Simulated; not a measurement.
SiH2Me(nBu) (C5H14Si). Total charge 0; singlet. Geometry PBE-D4/def2-SVP; atoms count from 1.

```xyz
20

Si   -1.216    1.715    0.016
H    -0.428    2.922    0.468
H    -1.483    1.883   -1.461
C    -2.856    1.633    0.957
H    -2.681    1.531    2.048
H    -3.460    0.765    0.624
H    -3.457    2.550    0.793
C    -0.180    0.149    0.293
C     1.179    0.145   -0.425
C     2.043   -1.099   -0.162
C     1.450   -2.407   -0.690
H    -0.033    0.028    1.391
H    -0.798   -0.720   -0.024
H     1.018    0.249   -1.522
H     1.754    1.048   -0.122
H     3.043   -0.940   -0.622
H     2.225   -1.187    0.933
H     2.130   -3.264   -0.507
H     0.481   -2.649   -0.205
H     1.268   -2.354   -1.784
```

(1) Estimate the Mulliken populations from the PBE0/def2-TZVP orbitals of the program.

(2) And the Mayer bond orders between heavy atoms (over 0.3)?

Answers

(1) 
| atom | charge (e) |
| --- | --- |
| Si1 | 0.25 |
| H2 | -0.04 |
| H3 | -0.04 |
| C4 | -0.50 |
| H5 | 0.14 |
| H6 | 0.14 |
| H7 | 0.14 |
| C8 | -0.36 |
| C9 | -0.19 |
| C10 | -0.15 |
| C11 | -0.40 |
| H12 | 0.11 |
| H13 | 0.12 |
| H14 | 0.11 |
| H15 | 0.11 |
| H16 | 0.11 |
| H17 | 0.09 |
| H18 | 0.13 |
| H19 | 0.12 |
| H20 | 0.12 |
Mulliken values depend strongly on the basis.

(2) Si1–C4 1.00 (1.89 Å); Si1–C8 1.00 (1.90 Å); C8–C9 1.00 (1.54 Å); C9–C10 0.99 (1.54 Å); C10–C11 1.00 (1.53 Å).
